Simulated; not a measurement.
Compare A (`NC(S)C[SiH3]`) with its isomer B (`C[Si](C)(N)S`).

Computed with an electronic-structure code on PBE0-D4/def2-TZVP structures; ΔE is electronic, products minus reactants. CCSD(T)/CBS is the MP2 limit (def2-TZVPP, def2-QZVPP) plus CCSD(T) − MP2 in def2-TZVPP, frozen cores. DFT in def2-TZVPP. Each species was taken in one conformer, which may not be the lowest.

(1) Which is lower in electronic energy at CCSD(T)/CBS, and by how much? (Best estimate.)

(2) Give E(B) − E(A) in kJ/mol with CCSD/def2-TZVPP, B2PLYP, r2SCAN-D4, CCSD(T)/def2-TZVPP, PBE0-D4, ωB97M-V, HF/def2-TZVPP. (Best estimate.)

Largest T1 diagnostic: 0.011.

Results:

(1) The program gave: B, by 291.7 kJ/mol.

(2) The program gave: CCSD/def2-TZVPP -288.1, B2PLYP -292.6, r2SCAN-D4 -298.8, CCSD(T)/def2-TZVPP -285.6, PBE0-D4 -289.2, ωB97M-V -293.2, HF/def2-TZVPP -294.4. None reverses the order clearly.

From PBE to PBE0 (25 % exact exchange), in def2-TZVPP and without D4, E(B) − E(A) moves by −7.0 kJ/mol.

Wall times of runs on species here (14 atoms): PBE0-D4/def2-TZVPP single point (2 runs), 4.5 to 4.9 s each; CCSD(T)/def2-TZVPP single point (2 runs), 13 to 15 min each. They ran on 4 threads of Arm Neoverse V1 (where recorded). Some hosts were shared, so the times are rough. The program was a development build.
